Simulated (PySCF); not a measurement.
Bonds (- single, = double, # triple, : aromatic): C1-Ge2 1.957 Å, Ge2-C3 1.957 Å, Ge2-C4 1.956 Å. C1 carries H5, H6, H7; Ge2 carries H8; C3 carries H9, H10, H11; C4 carries H12, H13, H14.

Geometry: PBE0-D3(BJ)/def2-TZVP; GIAO shifts from PySCF 2.14.0 with density-fitted response routines, gas phase, non-relativistic, averaged over equivalent atoms.

At B97-2/pcSseg-2 (311 basis functions, 46 s wall time on 1 thread of an Intel Xeon Platinum 8488C, shared host):
```
                          atoms  δ (ppm)
                       C1/C3/C4     -1.8
                            Ge2    -56.7
                             H8     4.39
H5/H6/H7/H9/H10/H11/H12/H13/H14     0.15
```

Scale: 13C (σ = 185.38 ppm) and 1H (σ = 31.64 ppm) against TMS; 73Ge (σ = 1328.94 ppm) vs GeMe4 (reference shieldings calculated alike).

Question: Estimate the result of repeating the calculation with PBE0/pcSseg-2.

Answer: 
```
                          atoms  δ at PBE0/pcSseg-2  change
                       C1/C3/C4                -2.6    -0.8
                            Ge2               -57.6    -0.9
                             H8                4.44   +0.05
H5/H6/H7/H9/H10/H11/H12/H13/H14                0.13   -0.02
```

Referencing at the same level of theory: 13C (σref 186.03) and 1H (σref 31.52) against TMS; GeMe4 for 73Ge (σref 1337.74).

The largest change is at Ge2 (germanium bonded to 3 C, H). Cost: 311 basis functions, 81 s wall time on 1 thread of an Intel Xeon Platinum 8488C, shared host.

Relativistic effects, spin–orbit coupling among them, are left out; they matter for Ge and for the light atoms bonded to it.
